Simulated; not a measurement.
The numbers below are computed, except where a source is named.
Pr, 59 electrons, occupied as [Kr] 4d10 4f3.25 5s2 5p5.75 6s2 (fractional occupations, a model configuration). Level of theory: Dirac Kohn-Sham, PBE, spin-unpolarised, spherical densities, point nucleus; open shells fill j = l - 1/2 first (a radial shooting solver on a logarithmic mesh with Libxc functionals).

Spin-orbit splittings of the eigenvalues, e(l+1/2) - e(l-1/2), with zeta = 2 splitting/(2l+1) and mean radii in bohr:

\begin{tabular}{lrrrrr}
shell & occ. & splitting (eV) & zeta (eV) & <r> j=l-1/2 & <r> j=l+1/2 \\ \hline
2p & 6 & 482.3 & 321.5 & 0.08605 & 0.09236 \\
3p & 6 & 95.55 & 63.70 & 0.2617 & 0.2740 \\
3d & 10 & 20.60 & 8.238 & 0.2452 & 0.2491 \\
4p & 6 & 20.53 & 13.69 & 0.6406 & 0.6686 \\
4d & 10 & 3.596 & 1.438 & 0.7225 & 0.7326 \\
4f & 3.25 & 0.3277 & 0.09364 & 1.242 & 1.282 \\
5p & 5.75 & 2.758 & 1.839 & 1.711 & 1.802 \\
\end{tabular}

The run behind this took 0.32 s on one thread of Arm Neoverse N1. The host was shared, so the time is rough.
